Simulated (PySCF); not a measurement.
C₄H₁₁BF₃P.
SMILES with atom numbers: `[BH3-:1][P@H+:2]([CH2:3][CH3:4])[CH2:5][C:6]([F:7])([F:8])[F:9]` (hydrogens: H10, H11, H12 on B1; H13 on P2; H14, H15 on C3; H16, H17, H18 on C4; H19, H20 on C5)

Cartesian coordinates in Å at the PBE0-D3(BJ)/def2-SVP level; atoms count from 1:
```
atom  x, y, z in Å
B1    -0.397    2.598   -0.242
P2    -0.202    0.716   -0.482
C3    -1.596   -0.259    0.185
C4    -1.542   -1.770    0.045
C5     1.340    0.091    0.317
C6     2.149   -0.913   -0.461
F7     2.512   -0.433   -1.653
F8     1.470   -2.045   -0.682
F9     3.261   -1.239    0.199
H10   -0.426    2.695    0.981
H11    0.597    3.097   -0.748
H12   -1.452    2.893   -0.782
H13   -0.071    0.239   -1.811
H14   -1.687    0.058    1.238
H15   -2.481    0.162   -0.324
H16   -2.457   -2.222    0.455
H17   -1.460   -2.076   -1.009
H18   -0.686   -2.205    0.580
H19    1.976    0.972    0.490
H20    1.096   -0.336    1.301
```

Level: PBE0/pcSseg-1 in PySCF, non-relativistic, on one gas-phase PBE0-D3(BJ)/def2-SVP geometry that isn't relaxed in the solvent. The solvent is an IEF-PCM continuum (cavity from Bondi-type radii × 1.2). Only the electrostatic response of the medium enters.

```json
{"run": "gas", "E − E(gas) (kcal/mol)": "0.00", "HOMO (eV)": "-8.43", "HOMO–LUMO gap (eV)": "8.91", "dipole (D)": "3.97"}
{"run": "P", "E − E(gas) (kcal/mol)": "-8.76", "HOMO (eV)": "-8.50", "HOMO–LUMO gap (eV)": "9.49", "dipole (D)": "5.14"}
{"run": "Q", "E − E(gas) (kcal/mol)": "-6.16", "HOMO (eV)": "-8.51", "HOMO–LUMO gap (eV)": "9.35", "dipole (D)": "4.79"}
```

Problem. The runs were made in chloroform and water. Which run belongs to which solvent?

Solution. P = water, Q = chloroform. The dielectric constants are 4.711 (chloroform), 78.36 (water), and the energy falls further as ε rises. In this model the ground state sees the solvent through ε alone.

Problem. How constant is the ratio of the lowering to (ε − 1)/(2ε + 1)?

Solution. 
| solvent | (ε − 1)/(2ε + 1) | E − E(gas) (kcal/mol) | ratio (kcal/mol) | polarisation term (kcal/mol) |
| --- | --- | --- | --- | --- |
| chloroform | 0.356 | -6.16 | -17.3 | -7.00 |
| water | 0.490 | -8.76 | -17.8 | -10.47 |

The ratio changes by +3.2 % in size from chloroform to water. The polarisation term is half the interaction of the solute with the induced surface charges.

Timing: 3 timed runs behind this (PBE0/pcSseg-1 NMR shielding; inputs of 20 atoms) needed 37 to 48 s of wall time each, on one thread of Arm Neoverse V1. The hosts were shared, so the times are rough.
